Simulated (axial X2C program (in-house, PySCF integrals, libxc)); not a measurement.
**Testing model relations on AtC⁻**

A bond curve at the PBE0 level, with spin–orbit coupling, was computed with an in-house relativistic program for diatomic molecules (basis At dyall-acv3z [13s15p11d6f1g], C dyall-av3z [8s7p3d2f] (cores contracted in-house)) for the state Ω = 1 (⟨Sz⟩ = 1.00, ⟨Lz⟩ = 0.00 at PBE0). Its fit gives Re = 2.3587 Å, ωe = 363.4 cm⁻¹, ωexe = 3.15 cm⁻¹ and αe = 2.982e-03 cm⁻¹; the masses are 209.9871 and 12.0000 u. Two-component means X2C with spin–orbit coupling and atomic mean-field Coulomb and Gaunt terms.

Problem. Find the reduced mass, Be and the force constant.

Solution. From the PBE0 values: μ = 11.3513 u. Be = 16.8576/(μ Re²) = 0.2669 cm⁻¹. k = 5.8918×10⁻⁷ μ ωe² = 0.883 mdyn/Å.

Problem. A Morse curve ties αe to the other constants (Pekeris). How well does that hold?

Solution. αe(Morse) = 6Be²/ωe × (√(ωexe/Be) − 1) = 2.865e-03 cm⁻¹; the PBE0 curve gives 2.982e-03 cm⁻¹, a ratio of 0.96.

Problem. Where do the fundamental and the first overtone lie?

Solution. ν(1←0) = ωe − 2ωexe = 357.1 cm⁻¹; ν(2←0) = 2ωe − 6ωexe = 707.9 cm⁻¹.

Problem. Estimate the centrifugal constant by the Kratzer relation.

Solution. D = 4Be³/ωe² = 5.76e-07 cm⁻¹.

Problem. Estimate De from a Morse curve and compare with the computed well depth of 1.659 eV to At- + C.

Solution. De(Morse) = ωe²/(4ωexe) = 1.299 eV against 1.659 eV computed, a ratio of 0.78. The extrapolation falls short: long-range attraction (ionic or ion–induced dipole) or a change of character along the curve can cause this.

The state is one determinant whose occupation by symmetry is held fixed; it was picked as the lowest of a PBE0 search that is not exhaustive. Dissociation energies refer to the lowest single-determinant-based atoms at the same level and basis. Density functionals use the spin component along the axis (collinear). In 2c an atomic determinant is not the ground J level, so De misses part of the atomic spin–orbit lowering. This holds for PBE0. Without a current term, density functionals place determinants with orbital angular momentum somewhat too high. With several unpaired electrons one determinant need not be a pure state. Open-shell Ω = 0 determinants with evenly filled partner blocks cannot be reached by this program, so the Ω shown need not be the lowest component. This is the Ω = 1 component of a π² triplet; the 0⁺ component is not one determinant and can lie lowest. The highest occupied level of some functionals is positive through self-interaction error; at Hartree–Fock it is bound.

The calculation behind this (2 atoms in its input) took 19 s (wall time) on one thread of Arm Neoverse V1. The host was shared, so the time is rough.
